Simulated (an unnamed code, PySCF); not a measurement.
Torsion N1–Sn2–O3–H6 in H3NOSn (SMILES [NH2][Sn][OH]); at each angle all else is relaxed with GFN2-xTB, and the levels are single points there.
Geometry at 0° (charge 0, multiplicity 1):
```xyz
6

N     -1.194    -0.037     0.178
Sn     0.444    -1.149     0.751
O      1.826    -0.180    -0.385
H     -2.144    -0.161     0.500
H     -1.200     0.735    -0.476
H      1.626     0.553    -0.963
```

On the grid 0° to 330°, 270° is the highest and 0° the lowest point at MP2/CBS(def2-TZVPP, def2-QZVPP) + ΔCCSD(T)/def2-TZVPP.

Frozen-core correlation. Filled d and f shells under p-block atoms count as core. CBS: X⁻³ extrapolation of the correlation energy, Hartree–Fock from the larger set.

The values were computed with the unnamed code; PySCF for the dispersion terms. Each number belongs to the level named beside it. In def2 rows elements past Kr take small-core potentials, without spin–orbit coupling.

PBE/def2-TZVPP gives 18.6 kJ/mol for the energy at 270° less that at 0°.

**Question.** Predict the shift from PBE, with its sign, for: PBE-D3(BJ)/def2-TZVPP, r2SCAN/def2-TZVPP, B3LYP/def2-TZVPP, wB97M-V/def2-TZVPP, MP2/CBS(def2-TZVPP, def2-QZVPP), MP2/CBS(def2-TZVPP, def2-QZVPP) + ΔCCSD(T)/def2-TZVPP.

**Answer.** PBE-D3(BJ)/def2-TZVPP 0.2; r2SCAN/def2-TZVPP 0.5; B3LYP/def2-TZVPP -0.9; wB97M-V/def2-TZVPP 0.1; MP2/CBS(def2-TZVPP, def2-QZVPP) -0.8; MP2/CBS(def2-TZVPP, def2-QZVPP) + ΔCCSD(T)/def2-TZVPP -1.1 kJ/mol. 3 of 6 lie above PBE; the widest gap is to MP2/CBS(def2-TZVPP, def2-QZVPP) + ΔCCSD(T)/def2-TZVPP.
